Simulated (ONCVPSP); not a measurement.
# neptunium (Np): excitation energies, all-electron against ONCV

```json
{
  "Element": "neptunium (Np)",
  "Generator": "ONCVPSP 4.0.1",
  "Type": "optimised norm-conserving Vanderbilt (ONCV)",
  "Functional": "PBEsol",
  "Relativity": "fully relativistic",
  "Frozen core": "[Xe] 4f14 5d10",
  "Valence charge": "15",
  "Reference configuration": "5f4 6s2 6p6 6d1 7s2",
  "Partial waves": "6s+7s: rc 2.60 bohr, ncon 4, nbas 8, qcut 6 1/bohr, 2 projectors; 6p: rc 2.45 bohr, ncon 3, nbas 6, qcut 6.7 1/bohr, 1 projector; 6d: rc 2.85 bohr, ncon 4, nbas 8, qcut 3.5 1/bohr, 2 projectors, debl 0.7 Ha; 5f: rc 1.80 bohr, ncon 4, nbas 9, qcut 8 1/bohr, 1 projector",
  "Local potential": "polynomial inside 1.30 bohr (lpopt 5, dvloc0 3 Ha)",
  "Core correction": "none"
}
```

Open shells are filled in proportion to 2j + 1.

Energies are relative to the spin-unpolarised reference configuration 5f4 6s2 6p6 6d1 7s2; without spin polarisation the order of configurations can differ from experiment. Not all tests gave a result: 1 of 4 tests not solved or not reliable.

```json
{"valence configuration": "5f4 6s2 6p6 6d1 7s1", "charge": "+1", "ΔE all-electron (eV)": "6.865", "error AE − PS (meV)": "-0.3"}
{"valence configuration": "5f4 6s2 6p6 6d1 7s0", "charge": "+2", "ΔE all-electron (eV)": "19.106", "error AE − PS (meV)": "-1.5"}
{"valence configuration": "5f3 6s2 6p6 6d2 7s1", "charge": "+1", "ΔE all-electron (eV)": "10.357", "error AE − PS (meV)": "+178"}
```

Note: ghosts flagged at negative energy: s at -56.4 eV, p3/2 at -12.2 eV; GHOST(+) flagged for d5/2 at 94.6 eV. A true bound ghost makes a file unfit for plane-wave use.

The ONCVPSP run behind this took 8.7 s of wall time on one thread (processor not recorded).
